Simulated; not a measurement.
Question: These are the eigenvalues of the occupied orbitals of an atom or ion with whole-number occupations (Ry). Method: non-relativistic Kohn-Sham, PBE, spin-polarised, spherical densities, point nucleus; computed with a radial shooting solver on a logarithmic mesh with Libxc functionals.

| orbital | eigenvalue |
|---|---|
| 1s | -9148.503 |
| 2s | -1620.317 |
| 2p | -1573.212 |
| 3s | -422.2601 |
| 3p | -398.6723 |
| 3d | -354.5917 |
| 4s | -112.2999 |
| 4p | -101.0019 |
| 4d | -79.82568 |
| 4f | -50.15445 |
| 5s | -24.99022 |
| 5p | -20.32910 |
| 5d | -12.01947 |
| 6s | -3.92919 |
| 6p | -2.68282 |
| 5f | -2.12195 |

Which element is it, and in what charge state? The configuration may be excited. Open shells, if any, are filled with parallel spins first.

Answer: Z = 102, nobelium, charge +2: No2+ in [Rn] 5f14. The list shows which subshells hold electrons but not how many an open one holds; the 1s level, -4574.3 hartree, gives Z - s = 95.6 by -(Z - s)^2/2, which with screening narrows Z to a few neighbours, and the depths of the outer levels then fix element, charge and occupations together.

Time and hardware: the run behind this took 0.4 s on one thread (processor not recorded).
